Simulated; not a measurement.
Reactions of `[NH2][GaH][CH2]F`.

Gas-phase electronic energies from the program, PBE0-D4/def2-TZVP geometries. CBS: MP2 limit from def2 TZ/QZ plus the TZ coupled-cluster correction, frozen cores. This one scheme is used for every species. Functionals use def2-TZVPP. For Ga outer-core shells are correlated without core-valence functions, which leaves a few kJ/mol of doubt a bond. Scalar relativity is left out up to krypton. Each species was taken in one conformer, which may not be the lowest.

```tsv
reaction	PBE0-D4 (kJ/mol)	CCSD/CBS(def2) (kJ/mol)	CCSD(T)/CBS(def2) (kJ/mol)
`[NH2][GaH][CH2]F` + ethane → `C[CH2][GaH][NH2]` + fluoromethane	-9	-12	-13
`[NH2][GaH][CH2]F` + H₂ → `[NH2][GaH2]` + fluoromethane	-51	-51	-47
`[NH2][GaH][CH2]F` + `[SiH3]S` → `FCS[SiH3]` + `[NH2][GaH2]`	11	20	18
`[NH2][GaH][CH2]F` + `C=N` → `N=C[CH2][GaH][NH2]` + H–F	-103	-102	-106
`[NH2][GaH][CH2]F` + `O[SiH2]O` → `[NH2][GaH][O][SiH2]O` + fluoromethane	-107	-113	-112
`[NH2][GaH][CH2]F` + `[SH][GaH2]` → `F[CH2][GaH][SH]` + `[NH2][GaH2]`	-7	-5	-6
`[NH2][GaH][CH2]F` + H₂S → `F[CH2][GaH][SH]` + NH₃	-63	-53	-55
`[NH2][GaH][CH2]F` + H–F → `F[CH2][GaH][F]` + NH₃	-51	-44	-43
`[NH2][GaH][CH2]F` + `N=CC[SiH3]` → `N=C[CH2][GaH][NH2]` + `FC[SiH3]`	-7	-7	-7
`[NH2][GaH][CH2]F` + `CB(C)S` → `[CH3][GaH][CH2]F` + `CB(N)S`	-46	-42	-41
```

Largest T1 diagnostic: 0.014, for `[NH2][GaH2]`.

Wall times of runs on species here (2 to 12 atoms): PBE0-D4/def2-TZVPP single point (23 runs), 0.05 to 3.9 s each; PBE0-D4/def2-TZVP vibrational analysis (18 runs), 0.15 s to 2.8 min each. They ran on 2 to 4 threads of various AMD EPYC, Arm Neoverse and Intel Xeon processors (where recorded). Some hosts were shared, and the program was a development build.
